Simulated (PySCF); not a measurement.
## At⁻ (astatine, charge -1) across methods

[Rn], closed-shell 1S. Computed with PySCF 2.14 in aug-cc-pVTZ-DK3, with scalar relativity by spin-free X2C-1e.

```
 method   E (hartree)  mean ε 5d (eV)  mean ε 6s (eV)  mean ε 6p (eV)  Σ⟨r²⟩ (bohr²)   ⟨S²⟩
    M06     -22871.45         -35.450         -13.072          -0.689          96.59  0.000
    LDA     -22857.72         -32.071         -12.232          -0.180          95.31  0.000
r2SCAN0     -22870.93         -35.360         -14.186          -1.138          93.83  0.000
    PBE     -22871.40         -31.986         -11.973          -0.029          95.68  0.000
    UHF  -22864.71283         -42.075         -18.415          -3.169          94.37  0.000
   PBE0     -22871.04         -34.701         -13.780          -0.974          94.38  0.000
 r2SCAN     -22871.23         -32.875         -12.492          -0.240          94.40  0.000
```

Spin-orbit coupling, which splits the p, d and f shells strongly at this Z, is absent.
